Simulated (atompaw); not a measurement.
## Plane-wave convergence, PAW (atompaw) potential for hafnium

* Element: Hf
* Generator: atompaw 4.2.0.5
* Type: PAW
* Functional: LDA (PW92)
* Relativity: scalar-relativistic
* Frozen core: [Xe] 4f14
* Valence charge: 4
* Reference configuration: 5d2 6s0.5 6p0 (charge +1.5)
* Partial waves: 6s (bound); 6s channel at -0.4 Ry; 6p (bound, empty); 6p channel at 0.1 Ry; 5d (bound); 5d channel at 0.15 Ry
* Local potential: ultrasoft scheme with l = 3 at 1 Ry, radius 2.55 bohr
* Core correction: smooth core density matched at 2.70 bohr
* Augmentation charge: besselshape compensation charge, radius 2.60 bohr; PAW radius 3.00 bohr; waves and projectors: bloechl

The pseudo-atom Hamiltonian at the reference potential is diagonalised in spherical Bessel functions j_l(qr) that vanish at 20 bohr, with q² up to the cutoff. All-electron valence levels (Ry): 6s -1.0648, 6p -0.6832, 5d -0.9669.

Question: How do the lowest levels (Ry) of each channel move with the cutoff, and are there ghosts?

Answer:

```
cutoff (Ry)     s #1     s #2     p #1     p #2     d #1     d #2     f #1  Σ f·Δε (mRy)
          8  -1.0648  -0.3678  -0.6830  -0.2578  -0.8957  -0.2780  -0.1804         142.4
         10  -1.0648  -0.3699  -0.6831  -0.2579  -0.9319  -0.2854  -0.1806          70.0
         15  -1.1634  -1.0648  -0.6831  -0.3678  -0.9611  -0.2924  -0.1807          11.8
         18  -1.4633  -1.0648  -1.0424  -0.6831  -0.9658  -0.2939  -0.1807           2.3
         25  -1.5215  -1.0648  -1.7037  -0.6832  -0.9668  -0.2942  -0.1807           0.2
         30  -1.5271  -1.0648  -1.7562  -0.6832  -0.9669  -0.2943  -0.1807           0.0
        400  -1.5281  -1.0648  -1.7697  -0.6832  -0.9669  -0.2943  -0.1807           0.0
```

Result: ghost states, extra bound levels that the all-electron valence spectrum of the same l lacks: p at -24.1 eV, s at -20.8 eV (a true bound ghost makes a file unfit for plane-wave use); 10 mRy is reached at 18 Ry and 1 mRy at 21 Ry.

Run time: the atompaw run behind this needed 19 s (wall time) on one thread (processor not recorded).
